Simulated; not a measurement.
Db V, 101 electrons, occupied as [Rn] 5f14 6d1.

Calculated with a radial shooting solver on a logarithmic mesh with Libxc functionals: scalar-relativistic Kohn-Sham, BLYP, spin-polarised, spherical densities, point nucleus; open shells are filled with parallel spins first (spin-orbit coupling, left out, can overturn this in heavy ions).

Energy parts (hartree):
part                        energy
total                  -39518.2081
kinetic                 50229.7956
electron-nucleus      -103347.3517
Hartree                 14203.9585
exchange-correlation     -604.6105

Orbitals (lengths in bohr, moments of r in powers of bohr):
orbital	occ.	eigenvalue (hartree)	<r^2>
1s down	1	-5969.168	0.0001740
1s up	1	-5969.168	0.0001740
2s up	1	-1179.279	0.002556
2s down	1	-1179.278	0.002556
2p up	3	-920.2583	0.002515
2p down	3	-920.2575	0.002515
3s up	1	-310.9237	0.01651
3s down	1	-310.9235	0.01651
3p up	3	-241.1911	0.01901
3p down	3	-241.1909	0.01901
3d up	5	-193.7694	0.01607
3d down	5	-193.7688	0.01607
4s up	1	-86.31468	0.07432
4s down	1	-86.31397	0.07432
4p up	3	-63.72975	0.09126
4p down	3	-63.72911	0.09126
4d up	5	-45.65807	0.09844
4d down	5	-45.65730	0.09844
4f up	7	-27.98389	0.09107
4f down	7	-27.98319	0.09107
5s up	1	-21.80885	0.2955
5s down	1	-21.80711	0.2955
5p up	3	-14.46244	0.3899
5p down	3	-14.46100	0.3899
5d up	5	-8.11269	0.5164
5d down	5	-8.11127	0.5163
6s up	1	-4.55901	1.359
6s down	1	-4.54907	1.354
6p up	3	-2.79209	2.154
6p down	3	-2.77241	2.143
5f up	7	-2.31528	0.9485
5f down	7	-2.31004	0.9421
6d up	1	-1.41372	4.354
7s up	0	-1.41165	6.923
7s down	0	-1.39214	7.032
6d down	0	-1.38799	4.399
7p up	0	-1.01565	10.86

The highest occupied level is 6d up at -38.469 eV. The density falls to 0.001 e/bohr^3 at r = 3.27 bohr. Summed over all electrons, <r^2> = 44.57 bohr^2, which gives a Langevin (diamagnetic) susceptibility term of -35.3 x 10^-6 cm^3/mol.

Run time: the run behind this took 0.53 s on one thread (processor not recorded).
